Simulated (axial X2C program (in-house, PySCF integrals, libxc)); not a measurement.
Curves of EsNC⁺ from open-shell CI on f11 s0

Calculated with an in-house all-electron X2C program for linear molecules (integrals from PySCF): two-component X2C with atomic mean-field Coulomb and Gaunt terms, basis Es dyall-v3z, N dyall-v3z, C dyall-v3z (cores contracted in-house). Orbitals come from Hartree–Fock averaged over the configuration Es f11 s0; CI then distributes these electrons over the f, s shells of Es. The speed of light was multiplied by 2, so these are model numbers.

Scan along the Es–N bond with NC moving as one mass, its bond held at 1.170 Å; masses Es 252.083 u, N 14.003 u, C 12.000 u. Energies in cm⁻¹ from the lowest point; levels are followed by energy order within each Ω. Lowest level at 2.296 Å: 100% f11.

```json
{"R (Å)": "2.135", "(1)Ω=1/2": "1666", "(1)Ω=3/2": "1752", "(1)Ω=5/2": "1878", "(1)Ω=11/2": "1745", "(1)Ω=9/2": "1884", "(1)Ω=7/2": "1948", "(1)Ω=13/2": "1753"}
{"R (Å)": "2.216", "(1)Ω=1/2": "374", "(1)Ω=3/2": "445", "(1)Ω=5/2": "549", "(1)Ω=11/2": "501", "(1)Ω=9/2": "584", "(1)Ω=7/2": "615", "(1)Ω=13/2": "539"}
{"R (Å)": "2.296", "(1)Ω=1/2": "0", "(1)Ω=3/2": "59", "(1)Ω=5/2": "146", "(1)Ω=11/2": "155", "(1)Ω=9/2": "201", "(1)Ω=7/2": "208", "(1)Ω=13/2": "214"}
{"R (Å)": "2.388", "(1)Ω=1/2": "396", "(1)Ω=3/2": "444", "(1)Ω=5/2": "517", "(1)Ω=11/2": "570", "(1)Ω=9/2": "584", "(1)Ω=7/2": "574", "(1)Ω=13/2": "643"}
{"R (Å)": "2.480", "(1)Ω=1/2": "1431", "(1)Ω=3/2": "1471", "(1)Ω=5/2": "1532", "(1)Ω=11/2": "1613", "(1)Ω=9/2": "1606", "(1)Ω=7/2": "1584", "(1)Ω=13/2": "1693"}
{"R (Å)": "2.583", "(1)Ω=1/2": "3107", "(1)Ω=3/2": "3139", "(1)Ω=5/2": "3190", "(1)Ω=11/2": "3289", "(1)Ω=9/2": "3267", "(1)Ω=7/2": "3238", "(1)Ω=13/2": "3372"}
{"R (Å)": "2.709", "(1)Ω=1/2": "5620", "(1)Ω=3/2": "5645", "(1)Ω=5/2": "5687", "(1)Ω=11/2": "5796", "(1)Ω=9/2": "5763", "(1)Ω=7/2": "5729", "(1)Ω=13/2": "5878"}
```

Q: Fit the curves (1)Ω=1/2, (1)Ω=3/2, (1)Ω=5/2, (1)Ω=11/2, (1)Ω=9/2, (1)Ω=7/2, (1)Ω=13/2 near their minima.

A: From the open-shell CI curves, Te from the lowest:

```json
{"level": "(1)Ω=1/2", "Te (cm⁻¹)": "0", "Re (Å)": "2.296", "ωe (cm⁻¹)": "387.8"}
{"level": "(1)Ω=3/2", "Te (cm⁻¹)": "59", "Re (Å)": "2.298", "ωe (cm⁻¹)": "387.6"}
{"level": "(1)Ω=5/2", "Te (cm⁻¹)": "146", "Re (Å)": "2.299", "ωe (cm⁻¹)": "387.4"}
{"level": "(1)Ω=11/2", "Te (cm⁻¹)": "155", "Re (Å)": "2.294", "ωe (cm⁻¹)": "386.2"}
{"level": "(1)Ω=9/2", "Te (cm⁻¹)": "200", "Re (Å)": "2.298", "ωe (cm⁻¹)": "386.6"}
{"level": "(1)Ω=7/2", "Te (cm⁻¹)": "207", "Re (Å)": "2.300", "ωe (cm⁻¹)": "387.1"}
{"level": "(1)Ω=13/2", "Te (cm⁻¹)": "213", "Re (Å)": "2.292", "ωe (cm⁻¹)": "385.3"}
```

Without dynamic correlation distances can be off by several hundredths of an Å (long for ionic bonds, short for multiple bonds) and the wavenumbers are rough.

The 7 lowest curves are shown; the next is (1)Ω=15/2, from 798 cm⁻¹.

There is no dynamic correlation: spin–orbit spacings and, for f shells, spacings inside one term are the most reliable numbers, splittings between terms come out too wide, and energies between configurations are not reliable, so the lowest level need not be the ground state of the molecule. At most 4 roots were kept for each Ω > 0 (twice that for Ω = 0) within 2.2 eV of the lowest, so higher up levels can be missing between those listed; levels with Ω > 0 are doubly degenerate and listed once, Ω = 0 levels singly. States that fill the shells left empty in the average are placed too high. The molecule was held linear; bending was not examined.

Cost: 9 timed runs behind this (inputs of 3 atoms) needed 4.9 s to 2 min of wall time each (median 7.9 s), on one thread of Intel Xeon Platinum 8259CL (Skylake/Cascade Lake). The hosts were shared, so the times are rough.
